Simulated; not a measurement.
Geometry optimisation, RKS PBE/def2-SVP.

Input:

```yaml
crystal:
  periodic: [false, false, false]
  atoms:
    - { symbol: O, position_ang: [-1.55162, 0.05467, -1.37618] }
    - { symbol: C, position_ang: [-0.98727, 0.51234, -0.35649] }
    - { symbol: C, position_ang: [0.17009, 0.08843, 0.25109] }
    - { symbol: Si, position_ang: [1.10207, -1.32414, -0.41902] }
    - { symbol: H, position_ang: [-1.49166, 1.40273, 0.14701] }
    - { symbol: H, position_ang: [0.4792, 0.64601, 1.14257] }
    - { symbol: H, position_ang: [2.27919, -1.38004, 0.61101] }
total_charge: -1
basis:
  gaussian: { orbitals: def2-SVP }
hamiltonian:
  xc: pbe
relax:
  f_tol: 0.02
  max_steps: 50
output:
  orbitals: {}
```

Launched with:

```bash
$ dft run input.yaml --threads 1 --pin off --max-ram 2048MiB --backend cpu --events-out ev --progress --plain --runs-dir out
```

Where does it end, and by what steps?

The run converged. Limits of this set-up: an anion without diffuse functions, the dipole of an ion depends on the origin. After 5 steps the energy has fallen by 0.135 eV; H7 moved furthest, 0.12 Å.

```tsv
step	energy less start (eV)	largest force component (eV/Å)	accepted
0	0.0000	2.326	yes
1	-0.1083	0.989	yes
2	-0.1309	0.247	yes
3	-0.1334	0.093	yes
4	-0.1336	0.211	yes
5	-0.1346	0.010	yes
```

```xyz
7
Properties=species:S:1:pos:R:3
O -1.641 0.122 -1.386
C -1.026 0.520 -0.384
C 0.195 0.023 0.205
Si 1.164 -1.384 -0.424
H -1.465 1.420 0.188
H 0.496 0.597 1.107
H 2.277 -1.298 0.694
```

Run time: 12 s on 1 thread of Arm Neoverse V2, on a shared host, peak memory 0.13 GiB.
